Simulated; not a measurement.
A nudged elastic band was laid between two geometries of GaH₅O (7 atoms, charge 0, multiplicity 1).

Method: RKS BLYP-D4/def2-SVP.

```json
{
  "movable images": "5",
  "climbing image": "yes",
  "spring": "5.0 eV/Å²",
  "optimiser": "quadratic models (default)",
  "start path": "through a guess of the saddle point",
  "force threshold": "0.03 eV/Å",
  "iteration limit": "60",
  "end points": "relaxed"
}
```

Image 0:

```xyz
7
Properties=species:S:1:pos:R:3
Ga 0.023 0.123 0.062
H -0.139 0.647 1.560
H 1.422 0.281 -0.662
H -1.299 -0.066 -0.805
O 0.139 -2.032 0.632
H -0.749 -2.416 0.480
H 0.274 -2.086 1.601
```

Image 6:

```xyz
7
Properties=species:S:1:pos:R:3
Ga -0.074 -0.220 -1.093
H 0.488 -1.368 3.532
H 1.206 0.684 -1.161
H -1.251 -0.406 -2.132
O -0.149 -1.187 0.446
H -0.940 -1.758 0.504
H 0.393 -1.292 2.772
```

**Question.** Which bonds break or form, and what moves?

**Answer.** Bonds broken: Ga1–H2, O5–H7. Bonds formed: H2–H7. GaH5O becomes GaH3O + H2.

**Question.** What energy profile does the band end with?

**Answer.** The run converged. The highest image is number 2 of 0 to 6, 84.4 kJ/mol above the ends, which have the same energy within 2 meV. A vibrational analysis at the climbing image gives one clearly imaginary mode, 1067i cm⁻¹: a first-order saddle point. The orbitals stay closed-shell, which can raise the energy where a bond breaks towards radicals; this wasn't checked here.

| image | path coordinate (Å) | energy (kJ/mol) | Ga1–H2 (Å) | O5–H7 (Å) | H2–H7 (Å) |
| --- | --- | --- | --- | --- | --- |
| 0 | 0.00 | 0.0 | 1.60 | 0.98 | 2.76 |
| 1 | 0.72 | 12.1 | 1.62 | 0.99 | 1.86 |
| 2 | 1.44 | 84.4 | 1.89 | 1.33 | 1.01 |
| 3 | 2.56 | 6.1 | 2.79 | 2.44 | 0.77 |
| 4 | 3.68 | 2.4 | 3.72 | 2.49 | 0.77 |
| 5 | 4.80 | 0.7 | 4.41 | 2.41 | 0.77 |
| 6 | 5.92 | 0.2 | 4.80 | 2.39 | 0.77 |

**Question.** What is the geometry of the highest image?

**Answer.** 
```xyz
7
Properties=species:S:1:pos:R:3
Ga 0.043 -0.193 -0.166
H -0.011 -0.097 1.724
H 1.455 0.305 -0.626
H -1.407 0.128 -0.688
O 0.191 -2.047 0.594
H -0.640 -2.561 0.532
H 0.042 -1.082 1.498
```

**Question.** What are the harmonic wavenumbers there?

**Answer.** 1067i, 418, 438, 487, 611, 680, 695, 738, 747, 1324, 1602, 1822, 1915, 1952, 3648 cm⁻¹.

The band took 17 iterations and about 120 core-seconds.

The run took 120 s on 1 thread of Arm Neoverse V2, with other jobs on the host, peak memory 0.12 GiB.
